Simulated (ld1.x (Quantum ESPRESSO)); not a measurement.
**Scattering properties, ultrasoft potential for H (Z = 1)**

H, ultrasoft, made with ld1.x (Quantum ESPRESSO) 7.5 (revPBE, non-relativistic). Core none, reference 1s1. Waves: 1s (bound): rcut 1.10, rcutus 1.20 bohr; 1s channel at 0.25 Ry: rcut 1.10, rcutus 1.20 bohr; 2p channel at 0.1 Ry: rcut 1.10, rcutus 1.25 bohr; 2p channel at 1.75 Ry: rcut 1.10, rcutus 1.25 bohr. Local part: all-electron potential smoothed inside 1.20 bohr (lloc = -1). Core correction: none. Augmentation charge: PSQ, radius 1.15 bohr.

The phase is arctan(r·u′/u) with u = r·R(r), unwrapped; energies in Ry, scanned from -2 to 5 Ry. A pole is an energy at which the radial function vanishes at the test radius. The pseudo phase is shifted by a multiple of π to meet the all-electron one at the reference energy, and phase errors are pseudo minus all-electron; the curves can meet again beyond the range given. Levels narrower than the energy grid can be missing from the lists of poles.

Question: For each channel, where are the poles, and over which energies does the pseudopotential scatter like the atom?

Answer:

| channel | radius (bohr) | reference energy (Ry) | poles, all-electron | poles, pseudo | unbroken range about the reference energy with phases within 0.05 rad | phase error 1 Ry above the reference energy (rad) |
| --- | --- | --- | --- | --- | --- | --- |
| s | 1.36 | -0.48 | 2.08 | 2.08 | the whole range | +0.000 |
| p | 1.36 | 0.10 | none | none | the whole range | +0.000 |

Phases in the p channel:

```
E (Ry)  all-electron  pseudo
 -2.00         1.156   1.156
 -1.52         1.126   1.126
 -1.04         1.089   1.089
 -0.56         1.044   1.044
 -0.08         0.987   0.987
  0.40         0.913   0.913
  0.88         0.814   0.814
  1.36         0.677   0.677
  1.84         0.483   0.483
  2.32         0.215   0.215
  2.80        -0.121  -0.121
  3.28        -0.467  -0.467
  3.76        -0.755  -0.755
  4.24        -0.967  -0.967
  4.72        -1.117  -1.117
```

Run time: the calculation behind this took 1.2 s on one thread (processor not recorded).
